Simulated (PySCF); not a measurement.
[PySCF 2.14.0 with density-fitted response routines: GFN2-xTB geometry; GIAO PBE0/pcSseg-1 shieldings; one conformer; averaged over atoms made equivalent by symmetry, fast rotation or ring inversion; isolated molecule; non-relativistic]

Chemical shifts δ = σref − σ; TMS for ¹H (σ = 31.72 ppm) and ¹³C (σ = 186.93 ppm), all at this level. Shifts are as computed. Against solution values, carbons near 30 ppm lie about +3 ppm off and those near 130 ppm about +5 ppm; carbons on Cl a further +6 ppm. Of 1211 compounds with measured shifts, 218 miss one by over three times the rms of a fit or turn the order of signals round; such compounds aren't used in these exercises. Carbons bonded to Cl come out too deshielded.

Question: Order these molecules by the shift of their most deshielded carbon-bound hydrogen, lowest δ first.
A. O=C(Cl)c1ccccc1F
B. C=CC(=C)C(=C)OCC
C. C#C[C@@H]1[C@H]2C=C[C@]1(C#C)C=C2F
D. COC[C@]12C[C@@H]3[C@H](C1)[C@@H]32

Answer: D (3.48 ppm, hydrogen on a methyl carbon bonded to O), B (6.64 ppm, hydrogen on an alkene CH), C (7.22 ppm, hydrogen on an alkene CH), A (8.53 ppm, hydrogen on an aromatic CH).

Question: Order these molecules by the shift of their most shielded carbon-bound hydrogen, lowest δ first.
A. COC[C@]12C[C@@H]3[C@H](C1)[C@@H]32
B. O=C(Cl)c1ccccc1F
C. C#C[C@@H]1[C@H]2C=C[C@]1(C#C)C=C2F

Answer: C (1.33 ppm, hydrogen on a terminal alkyne carbon), A (1.68 ppm, hydrogen on a three-membered-ring carbon), B (7.50 ppm, hydrogen on an aromatic CH).

Question: How many ¹³C and ¹H signals does each give (equivalence by symmetry and fast rotation, but not about amide C–N or C=N bonds)? `C#C[C@@H]1[C@H]2C=C[C@]1(C#C)C=C2F`, `O=C(Cl)c1ccccc1F`, `COC[C@]12C[C@@H]3[C@H](C1)[C@@H]32`, `C=CC(=C)C(=C)OCC`

Answer: C#C[C@@H]1[C@H]2C=C[C@]1(C#C)C=C2F: 11 C, 7 H; O=C(Cl)c1ccccc1F: 7 C, 4 H; COC[C@]12C[C@@H]3[C@H](C1)[C@@H]32: 6 C, 6 H; C=CC(=C)C(=C)OCC: 8 C, 9 H.

Time and hardware: 4 timed runs behind this (PBE0/pcSseg-1 NMR shielding; inputs of 14 to 21 atoms) took 29 to 87 s of wall time each, on one thread of Arm Neoverse V1 (where recorded). Some hosts were shared with other jobs.
